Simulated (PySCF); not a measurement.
# Telling isomers of C₆H₁₂Si apart by NMR

- GFN2-xTB geometry
- PBE0/pcSseg-1 with gauge-including orbitals
- code: PySCF 2.14.0 with density-fitted response routines
- no solvent, rapidly exchanging positions averaged, one computed conformer, relativity neglected

Referencing at the same level of theory: TMS for 1H (σ = 31.72 ppm), 13C (σ = 186.93 ppm). Where no couplings were computed, multiplicities follow the n + 1 count of equivalent neighbours, and m marks all less simple cases (inequivalent or close neighbours, rings, F or P nearby). Shifts are as computed. Against solution values, carbons near 30 ppm lie about +3 ppm off and those near 130 ppm about +5 ppm (rms about the fit 2.1 ppm; single classes can miss by 10 ppm). Of 1328 compounds with measured shifts, 309 miss one by over three times the rms of a fit or turn the order of signals round; such compounds aren't used in these exercises. Signals without a measured value on file couldn't be tested in this way; 1H shifts scatter by 0.2 ppm about their fit, and single ones miss by 0.5 ppm.

(1) Tabulate the signals of `CCCC#CC[SiH3]`, `C1CC1C1C[SiH2]C1`, `CC#C[Si](C)(C)C` and their relative energies.

(2) What is the quickest way to tell CCCC#CC[SiH3] from C1CC1C1C[SiH2]C1?

(3) What is the quickest way to tell C1CC1C1C[SiH2]C1 from CC#C[Si](C)(C)C?

(4) What is the quickest way to tell CCCC#CC[SiH3] from CC#C[Si](C)(C)C?

Answers

(1) 
```json
{"SMILES": "CCCC#CC[SiH3]", "carbon types": "2×C 3×CH2 1×CH3", "δC": "86.3, 84.5, 26.8, 23.4, 15.3, 0.1", "δH": "3.98 (t, 3H), 2.28 (t, 2H), 1.83 (q, 2H), 1.45 (m, 2H), 1.17 (t, 3H)", "E rel. (kcal/mol)": "34.2"}
{"SMILES": "C1CC1C1C[SiH2]C1", "carbon types": "2×CH 4×CH2", "δC": "42.1, 26.1, 17.5, 6.4", "δH": "4.69 (m, 1H), 4.62 (m, 1H), 1.71 (m, 2H), 1.40 (m, 2H), 1.38 (m, 1H), 0.70 (m, 1H), 0.48 (m, 2H), 0.07 (m, 2H)", "E rel. (kcal/mol)": "23.8"}
{"SMILES": "CC#C[Si](C)(C)C", "carbon types": "2×C 4×CH3", "δC": "111.1, 89.0, 5.8, 1.0", "δH": "2.02 (s, 3H), 0.12 (s, 9H)", "E rel. (kcal/mol)": "0.0"}
```

Energies are electronic energies at PBE0/pcSseg-1 on these geometries, without zero-point or thermal terms, each for the one conformer computed, which needn't be the lowest.

(2) Count the carbon signals: 6 against 4. The first has an alkyne carbon (C) at 86.3 ppm, the second an sp3 CH in a ring at 42.1 ppm. In the proton spectra the most deshielded non-exchanging signals are 3.98 (t, 3H) and 4.69 (m, 1H).

(3) Both give the same number of carbon signals, but DEPT or the intensities differ. The first has an sp3 CH in a ring at 42.1 ppm, the second an alkyne carbon (C) at 111.1 ppm. In the proton spectra the most deshielded non-exchanging signals are 4.69 (m, 1H) and 2.02 (s, 3H).

(4) Count the carbon signals: 6 against 4. The first has an sp3 CH2 at 26.8 ppm, the second an alkyne carbon (C) at 111.1 ppm. Their most deshielded carbons lie at 86.3 and 111.1 ppm. In the proton spectra the most deshielded non-exchanging signals are 3.98 (t, 3H) and 2.02 (s, 3H).

Run times: 3 timed runs behind this (PBE0/pcSseg-1 NMR shielding; inputs of 19 atoms) needed 23 s to 1.8 min of wall time each, on one thread of various Arm Neoverse and Intel Xeon processors. The hosts were shared with other jobs.
